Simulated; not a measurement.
A set of 12 reactions (hydrogenolysis), with CCSD(T)/CBS values in kJ/mol:

```json
{"reaction": "`F[Si](F)(S)S` + H₂ → `F[SiH](F)S` + H₂S", "ΔE": "42.0"}
{"reaction": "`N[SiH2]C(O)(F)F` + H₂ → `N[SiH2]C(O)F` + H–F", "ΔE": "-47.3"}
{"reaction": "`N[SiH2]C(O)(F)F` + H₂ → `OC(F)(F)[SiH3]` + NH₃", "ΔE": "35.4"}
{"reaction": "`[SiH3]B[SiH2][SiH3]` + H₂ → `B[SiH2][SiH3]` + SiH₄", "ΔE": "-26.8"}
{"reaction": "`OCO[SiH2]F` + H₂ → `OCO[SiH3]` + H–F", "ΔE": "139.7"}
{"reaction": "`OB(F)[SiH3]` + H₂ → `OB[SiH3]` + H–F", "ΔE": "127.6"}
{"reaction": "`OC[SiH2][TeH]` + H₂ → `[SiH3][TeH]` + CH₃OH", "ΔE": "-35.8"}
{"reaction": "`[CH3][AlH][OH]` + H₂ → `[OH][AlH2]` + CH₄", "ΔE": "-20.9"}
{"reaction": "`C[S][Ge][F]` + H₂ → `C[S][GeH]` + H–F", "ΔE": "82.4"}
{"reaction": "`CO[SiH2]SC` + H₂ → `CO[SiH3]` + CH₃SH", "ΔE": "54.7"}
{"reaction": "`CNC(C)=O` + H₂ → `CNC=O` + CH₄", "ΔE": "-43.9"}
{"reaction": "`BOC(C)[SiH3]` + H₂ → `BOC[SiH3]` + CH₄", "ΔE": "-56.8"}
```

Gas-phase electronic energies from the program, PBE0-D4/def2-TZVP geometries. CBS: MP2 limit from def2 TZ/QZ plus the TZ coupled-cluster correction, frozen cores. This one scheme is used for every species. DFT in def2-TZVPP. def2 core potentials past Kr. For Ge, Te outer-core shells are correlated without core-valence functions, which leaves a few kJ/mol of doubt a bond. Scalar relativity is left out up to krypton. Each species was taken in one conformer, which may not be the lowest.

Q: Give the mean, mean absolute and largest difference (level minus CCSD(T)/CBS, kJ/mol) for: PBE0-D4, ωB97M-V, B2PLYP, PBE, r2SCAN, PBE0, HF/def2-TZVPP, SCS-MP2/def2-TZVPP, CCSD/def2-TZVPP, CCSD(T)/def2-TZVPP, MP2/def2-QZVPP, HF/CBS(def2), MP2/CBS(def2), CCSD/CBS(def2). (Best estimate.)

A: the program gave:
```
             level   mean  mean absolute  largest
           PBE0-D4    0.5            3.1     -7.7
           ωB97M-V    2.4            3.8     13.1
            B2PLYP   -2.5            7.0     11.0
               PBE   -0.3            5.1      9.8
            r2SCAN    5.5            6.4     17.8
              PBE0   -3.8            4.8     -9.4
     HF/def2-TZVPP  -16.1           19.0    -37.1
SCS-MP2/def2-TZVPP   -1.9            4.2    -11.1
   CCSD/def2-TZVPP   -5.7            6.1    -12.2
CCSD(T)/def2-TZVPP   -1.8            2.8     -5.6
    MP2/def2-QZVPP    3.5            4.1      7.4
      HF/CBS(def2)  -16.0           19.0    -37.5
     MP2/CBS(def2)    4.2            4.8      9.9
    CCSD/CBS(def2)   -3.9            3.9     -6.7
```

The largest T1 diagnostic in the set is 0.015, for `[SiH3]B[SiH2][SiH3]` (customary mark 0.02).

CCSD(T)/CBS is a level of theory with its own doubt, and the functionals carry their triple-zeta basis error, so these figures describe this set and don't rank the functionals.

Wall times of runs on species here (2 to 14 atoms): PBE0-D4/def2-TZVPP single point (31 runs), 0.05 to 12 s each on 2 to 4 threads, plus one NVIDIA H100 GPU for one of the runs; wB97M-V/def2-TZVPP single point (31 runs), 0.15 to 17 s each on 2 to 4 threads, plus one NVIDIA H100 GPU for one of the runs; PBE0-D4/def2-TZVP relaxation (31 runs), 0.15 to 56 s each on 2 to 4 threads, plus one NVIDIA H100 GPU for one of the runs; PBE0-D4/def2-TZVP vibrational analysis (23 runs), 0.15 s to 2.8 min each on 2 to 4 threads, plus one NVIDIA H100 GPU for one of the runs. They ran on various AMD EPYC, Arm Neoverse and Intel Xeon processors (where recorded). Some hosts and some GPUs were shared with other jobs. The program was a development build.
